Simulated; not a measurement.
All-electron atom: Sm7+ in [Kr] 4d10 4f4 5s2 5p3. All-electron calculation, Dirac Kohn-Sham, B86b exchange with PBE correlation, spin-unpolarised, spherical densities, finite nucleus; open shells are shared between the two j in proportion to 2j + 1; Fermi nuclear charge, rms radius 5.0819 fm. Program: a radial shooting solver on a logarithmic mesh with Libxc functionals.

Normalised radial functions P(r) = r R(r) (large component), r in bohr:

r           4f5/2
0.0008095  0.0000
0.001063   0.0000
0.001406   0.0000
0.001845   0.0000
0.002422   0.0000
0.003179   0.0000
0.004207   0.0000
0.005521   0.0000
0.007247   0.0000
0.009513   0.0000
0.01259    0.0001
0.01652    0.0002
0.02169    0.0005
0.02846    0.0013
0.03766    0.0034
0.04943    0.0084
0.06489    0.0199
0.08517    0.0451
0.1127     0.0980
0.1479     0.1931
0.1942     0.3480
0.2548     0.5651
0.3372     0.8221
0.4426     1.0352
0.5809     1.1259
0.7625     1.0486
1.009      0.8258
1.324      0.5473
1.738      0.2874
2.282      0.1099
3.019      0.0261
3.963      0.0035

4f5/2: eigenvalue -102.07 eV, 0 radial nodes, <r> = 0.800 bohr, 90 % of the charge inside 1.31 bohr.

Run time: the run behind this took 0.15 s of wall time on one thread (processor not recorded).
